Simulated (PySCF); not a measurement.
Isomers of C6H13F, mass 104.100 u with the commonest isotopes. Level of theory: PBE0/pcSseg-1 in PySCF (dipole) on a GFN2-xTB geometry, gas phase. One conformer each, none proved a minimum here; rigid rotors.

Question: Order these by radius of gyration √(Σ m r²/M), largest first.
A. `[CH3:1][CH:2]([CH3:3])[C:4]([CH3:5])([CH3:6])[F:7]` with C1–C2–C4–C5 -60°
B. `[CH3:1][CH2:2][CH2:3][C:4]([CH3:5])([CH3:6])[F:7]` with C1–C2–C3–C4 -172°, C2–C3–C4–C5 179°
C. `[CH3:1][CH:2]([CH3:3])[C@@H:4]([CH3:5])[CH2:6][F:7]` with C1–C2–C4–C5 161°, C2–C4–C6–F7 166°
D. `[CH3:1][CH2:2][CH2:3][CH2:4][C@H:5]([CH3:6])[F:7]` with C1–C2–C3–C4 180°, C2–C3–C4–C5 180°, C3–C4–C5–C6 -178°
E. `[CH3:1][C:2]([CH3:3])([CH3:4])[CH2:5][CH2:6][F:7]` with C2–C5–C6–F7 180°
F. `[CH3:1][CH2:2][C:3]([CH3:4])([F:5])[CH2:6][CH3:7]` with C1–C2–C3–C4 177°, C2–C3–C6–C7 -60° ((CH3CH2)2CFCH3)
G. `[CH3:1][CH2:2][CH2:3][CH2:4][CH2:5][CH2:6][F:7]` with C1–C2–C3–C4 180°, C2–C3–C4–C5 180°, C3–C4–C5–C6 180°, C4–C5–C6–F7 64°

Answer: G (2.517 Å), D (2.320 Å), E (2.026 Å), B (1.992 Å), C (1.954 Å), F (1.825 Å), A (1.784 Å).

Question: Order these by out-of-plane moment Σ m c² = (Ia + Ib − Ic)/2, largest first.
A. `[CH3:1][CH:2]([CH3:3])[C:4]([CH3:5])([CH3:6])[F:7]` with C1–C2–C4–C5 -60°
B. `[CH3:1][CH2:2][C:3]([CH3:4])([F:5])[CH2:6][CH3:7]` with C1–C2–C3–C4 177°, C2–C3–C6–C7 -60° ((CH3CH2)2CFCH3)
C. `[CH3:1][CH2:2][CH2:3][C:4]([CH3:5])([CH3:6])[F:7]` with C1–C2–C3–C4 -172°, C2–C3–C4–C5 179°
D. `[CH3:1][CH2:2][CH2:3][CH2:4][C@H:5]([CH3:6])[F:7]` with C1–C2–C3–C4 180°, C2–C3–C4–C5 180°, C3–C4–C5–C6 -178°
E. `[CH3:1][CH:2]([CH3:3])[C@@H:4]([CH3:5])[CH2:6][F:7]` with C1–C2–C4–C5 161°, C2–C4–C6–F7 166°
F. `[CH3:1][CH2:2][CH2:3][CH2:4][CH2:5][CH2:6][F:7]` with C1–C2–C3–C4 180°, C2–C3–C4–C5 180°, C3–C4–C5–C6 180°, C4–C5–C6–F7 64°

Answer: A (58.44 u·Å²), B (57.91 u·Å²), C (54.51 u·Å²), E (51.91 u·Å²), F (16.23 u·Å²), D (14.85 u·Å²).

Question: Order these by rotational constant C, smallest first.
A. `[CH3:1][C:2]([CH3:3])([CH3:4])[CH2:5][CH2:6][F:7]` with C2–C5–C6–F7 180°
B. `[CH3:1][CH:2]([CH3:3])[C@@H:4]([CH3:5])[CH2:6][F:7]` with C1–C2–C4–C5 161°, C2–C4–C6–F7 166°
C. `[CH3:1][CH2:2][CH2:3][CH2:4][CH2:5][CH2:6][F:7]` with C1–C2–C3–C4 180°, C2–C3–C4–C5 180°, C3–C4–C5–C6 180°, C4–C5–C6–F7 64° (1-fluorohexane)
D. `[CH3:1][CH2:2][CH2:3][C:4]([CH3:5])([CH3:6])[F:7]` with C1–C2–C3–C4 -172°, C2–C3–C4–C5 179°
E. `[CH3:1][CH2:2][CH2:3][CH2:4][C@H:5]([CH3:6])[F:7]` with C1–C2–C3–C4 180°, C2–C3–C4–C5 180°, C3–C4–C5–C6 -178°
F. `[CH3:1][CH:2]([CH3:3])[C:4]([CH3:5])([CH3:6])[F:7]` with C1–C2–C4–C5 -60°
G. `[CH3:1][CH2:2][C:3]([CH3:4])([F:5])[CH2:6][CH3:7]` with C1–C2–C3–C4 177°, C2–C3–C6–C7 -60° ((CH3CH2)2CFCH3)

Answer: C (785.7 MHz), E (926.7 MHz), A (1368 MHz), D (1409 MHz), B (1463 MHz), G (1749 MHz), F (1852 MHz).

```csv
SMILES,point group,Ia (u·Å²),Ib (u·Å²),Ic (u·Å²),κ,μa (D),μb (D),μc (D)
CCCCCCF,C1,58.65,617.04,643.23,-0.99,0.66,1.48,0.66
CCCC[C@H](C)F,C1,75.58,499.49,545.36,-0.97,0.24,1.66,0.60
CCC(C)(F)CC,C1,188.62,216.11,288.91,0.27,0.98,1.01,1.19
CC(C)[C@@H](C)CF,C1,146.18,303.12,345.49,-0.79,1.87,0.35,0.29
CCCC(C)(C)F,C1,117.37,350.32,358.67,-0.98,0.21,0.20,1.75
CC(C)C(C)(C)F,C1,162.51,227.28,272.90,-0.41,0.82,1.43,0.73
CC(C)(C)CCF,Cs,120.68,364.91,369.42,-0.99,1.89,0.71,0.00
```

Timing: 7 timed runs behind this (PBE0/pcSseg-1 NMR shielding; inputs of 20 atoms) needed 21 to 48 s of wall time each (median 36 s), on one thread of various AMD EPYC, Arm Neoverse and Intel Xeon processors (where recorded). Some hosts were shared with other jobs.
